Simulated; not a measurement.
Rn84+, configuration [He] (the NIST ground configuration). Method: scalar-relativistic Kohn-Sham, exchange-only LDA, spin-polarised, spherical densities, point nucleus; computed with a radial shooting solver on a logarithmic mesh with Libxc functionals.

Unscreened Slater integrals over Kohn-Sham orbitals (hartree). They are taken over the spin-up orbitals. Empty in this configuration: 2s.

integral,value
"F0(1s,1s)",63.904
"F0(1s,2s)",21.326
"G0(1s,2s)",2.3359
"F0(2s,2s)",14.964

The calculation behind this needed 0.05 s of wall time on one thread (processor not recorded).
